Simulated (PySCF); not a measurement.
Telling isomers of C5H11N3Si apart by NMR

PySCF 2.14.0 with density-fitted response routines calculation with shieldings: GIAO PBE0/pcSseg-1 and GFN2-xTB geometry; fast rotation and ring inversion assumed for equivalent nuclei, a single conformation, non-relativistic Hamiltonian, isolated molecule.

δ = σ(ref) − σ, references computed at the same level: 1H and 13C against TMS. Where no couplings were computed, multiplicities follow the n + 1 count of equivalent neighbours, and m marks all less simple cases (inequivalent or close neighbours, rings, F or P nearby). Shifts are as computed. Against solution values, carbons near 30 ppm lie about +3 ppm off and those near 130 ppm about +5 ppm. Of 1211 compounds with measured shifts, 218 miss one by over three times the rms of a fit or turn the order of signals round; such compounds aren't used in these exercises.

(1) Tabulate the signals of `Cc1ncnn1[SiH](C)C`, `CC(C)n1ncc([SiH3])n1`, `Cc1cnnn1[SiH](C)C`, `Cc1nncn1[SiH](C)C`, `CCn1nnc([SiH3])c1C`, `Cc1cnn([SiH](C)C)n1` and their relative energies.

(2) What is the quickest way to tell CC(C)n1ncc([SiH3])n1 from CCn1nnc([SiH3])c1C?

(3) What is the quickest way to tell Cc1cnnn1[SiH](C)C from CCn1nnc([SiH3])c1C?

(4) What is the quickest way to tell Cc1cnnn1[SiH](C)C from Cc1cnn([SiH](C)C)n1?

Answers

(1) 
```json
{"SMILES": "Cc1ncnn1[SiH](C)C", "carbon types": "1×C 1×CH 3×CH3", "δC": "162.7, 158.1, 15.6, -0.9", "δH": "7.91 (s, 1H), 5.44 (sept, 1H), 2.60 (s, 3H), 0.50 (d, 6H)", "E rel. (kcal/mol)": "0.0"}
{"SMILES": "CC(C)n1ncc([SiH3])n1", "carbon types": "1×C 2×CH 2×CH3", "δC": "147.6, 137.4, 57.9, 25.4", "δH": "7.87 (s, 1H), 4.89 (sept, 1H), 4.51 (s, 3H), 1.60 (d, 6H)", "E rel. (kcal/mol)": "44.4"}
{"SMILES": "Cc1cnnn1[SiH](C)C", "carbon types": "1×C 1×CH 3×CH3", "δC": "143.6, 136.6, 12.1, -0.7", "δH": "7.51 (s, 1H), 5.49 (sept, 1H), 2.50 (s, 3H), 0.58 (d, 6H)", "E rel. (kcal/mol)": "19.6"}
{"SMILES": "Cc1nncn1[SiH](C)C", "carbon types": "1×C 1×CH 3×CH3", "δC": "154.5, 146.6, 15.1, 0.1", "δH": "7.75 (s, 1H), 5.36 (sept, 1H), 2.56 (s, 3H), 0.43 (d, 6H)", "E rel. (kcal/mol)": "8.2"}
{"SMILES": "CCn1nnc([SiH3])c1C", "carbon types": "2×C 1×CH2 2×CH3", "δC": "145.4, 137.4, 44.2, 18.4, 11.2", "δH": "4.59 (s, 3H), 4.41 (q, 2H), 2.49 (s, 3H), 1.39 (t, 3H)", "E rel. (kcal/mol)": "48.5"}
{"SMILES": "Cc1cnn([SiH](C)C)n1", "carbon types": "1×C 1×CH 3×CH3", "δC": "151.1, 140.6, 13.1, -1.3", "δH": "7.68 (s, 1H), 5.55 (sept, 1H), 2.57 (s, 3H), 0.50 (d, 6H)", "E rel. (kcal/mol)": "14.8"}
```

Energies are electronic energies at PBE0/pcSseg-1 on these geometries, without zero-point or thermal terms, each for the one conformer computed, which needn't be the lowest.

(2) Count the carbon signals: 4 against 5. The first has an aromatic CH next to a ring nitrogen at 147.6 ppm, the second an sp3 CH2 bonded to N at 44.2 ppm. Their most deshielded carbons lie at 147.6 and 145.4 ppm. In the proton spectra the most deshielded non-exchanging signals are 7.87 (s, 1H) and 4.59 (s, 3H).

(3) Count the carbon signals: 4 against 5. The first has an aromatic CH next to a ring nitrogen at 136.6 ppm, the second an sp3 CH2 bonded to N at 44.2 ppm. Their most deshielded carbons lie at 143.6 and 145.4 ppm. In the proton spectra the most deshielded non-exchanging signals are 7.51 (s, 1H) and 4.59 (s, 3H).

(4) Both give the same number of carbon signals, with the same numbers of each carbon type, so the positions decide. The first has a substituted aromatic carbon next to a ring nitrogen (C) at 143.6 ppm, the second a substituted aromatic carbon next to a ring nitrogen (C) at 151.1 ppm.

Time and hardware: 6 timed runs behind this (PBE0/pcSseg-1 NMR shielding; inputs of 20 atoms) took 72 s to 2.5 min of wall time each (median 2.1 min), on one thread of Arm Neoverse N1 (where recorded). Some hosts were shared with other jobs, which can slow a run.
